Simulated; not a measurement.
Calculated with an electronic-structure code (gas phase, PBE0-D4/def2-TZVP geometries, no zero-point term in ΔE). CCSD(T)/CBS adds triple-zeta CCSD(T) − MP2 to the extrapolated MP2 energy (def2 sets, frozen cores). Functionals use def2-TZVPP. One conformer a species, not always the lowest.

`FB(CCl)[SiH2]S` + `CCN` → `NC[SiH2]S` + `CB(F)CCl`  (formal exchange of groups at the Si–B bond)

| level | ΔE (kcal/mol) |
| --- | --- |
| r2SCAN-D4 | -14.0 |
| ωB97X-V | -13.8 |
| B2PLYP | -14.8 |
| r2SCAN | -14.2 |
| HF/def2-TZVPP | -16.3 |
| CCSD/def2-TZVPP | -14.3 |
| SCS-MP2/def2-QZVPP | -14.8 |
| MP2/CBS(def2) | -15.0 |

Q: What does CCSD(T)/CBS give? (An estimate is asked.)

A: The calculation gave: -13.9 kcal/mol. The listed levels differ from it by -0.1, 0.1, -0.9, -0.3, -2.4, -0.4, -0.9, -1.1 kcal/mol.

Largest T1 diagnostic among the species: 0.013.

The D4 term adds +1.1 kcal/mol with B3LYP and +0.6 kcal/mol with PBE0; it sums over pairs of atoms, weighted by their polarisabilities, and B3LYP, whose exchange is more repulsive, gets the larger term. From PBE to PBE0 (25 % exact exchange), in def2-TZVPP and without D4, ΔE moves by −1.0 kcal/mol. In def2-TZVPP, CCSD(T) changes the Hartree–Fock value by +2.6 kcal/mol (the triples alone add +0.6 kcal/mol) and MP2 changes it by +1.5 kcal/mol.

B3LYP here is the variant with VWN-RPA as its local correlation; programs differ in this.

CCSD(T)/CBS has its own doubt, a few kJ/mol and more with outer-core shells, so smaller differences from it don't rank the levels.

Wall-clock times of runs on species here (10 to 11 atoms): PBE0-D4/def2-TZVPP single point (4 runs), 1.2 to 4.3 s each; wB97X-V/def2-TZVPP single point (4 runs), 3.1 to 10 s each; PBE0-D4/def2-TZVP relaxation (4 runs), 7.5 to 53 s each; CCSD(T)/def2-TZVPP single point (4 runs), 19 s to 4.5 min each. They ran on 2 to 4 threads of Arm Neoverse V1 or Arm Neoverse V2 (where recorded). Some hosts were shared, and the program was a development build.
